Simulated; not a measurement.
Consider the substitution at a C–Ge bond: `N#[C][GeH2][C]#N` + `OCF` → `N#COCF` + `N#[C][GeH3]`.

Isolated molecules relaxed with PBE0-D4/def2-TZVP; ΔE leaves out vibrations. CCSD(T)/CBS is the MP2 limit (def2-TZVPP, def2-QZVPP) plus CCSD(T) − MP2 in def2-TZVPP, frozen cores. This one scheme is used for every species. Functionals use def2-TZVPP. For Ge outer-core shells are correlated without core-valence functions, which leaves a few kJ/mol of doubt a bond. Scalar relativity is left out up to krypton. One conformer a species, not always the lowest.

**Question.** Is it downhill or uphill in electronic energy at CCSD(T)/CBS, and by how much? (Estimate.)

**Answer.** The calculation gave: Uphill: ΔE = +25.9 kcal/mol.

**Question.** What do these levels give: PBE0-D4, B2PLYP, HF/def2-TZVPP, CCSD(T)/def2-TZVPP, SCS-MP2/def2-QZVPP, CCSD/CBS(def2)? (An estimate is asked.)

**Answer.** The calculation gave: PBE0-D4 21.4, B2PLYP 23.9, HF/def2-TZVPP 23.7, CCSD(T)/def2-TZVPP 25.7, SCS-MP2/def2-QZVPP 26.9, CCSD/CBS(def2) 26.1 kcal/mol.

Largest T1 diagnostic among the species: 0.014.

From PBE to PBE0 (25 % exact exchange), in def2-TZVPP and without D4, ΔE moves by +1.1 kcal/mol. In def2-TZVPP, CCSD(T) changes the Hartree–Fock value by +2.0 kcal/mol (the triples alone add −0.2 kcal/mol) and MP2 changes it by +3.4 kcal/mol.

Wall-clock times of runs on species here (6 to 7 atoms): PBE0-D4/def2-TZVPP single point (4 runs), 0.9 to 1.8 s each; PBE0-D4/def2-TZVP vibrational analysis (3 runs), 20 to 28 s each. They ran on 2 to 4 threads of various AMD EPYC, Arm Neoverse and Intel Xeon processors (where recorded). Some hosts were shared, so the times are rough. The program was a development build.
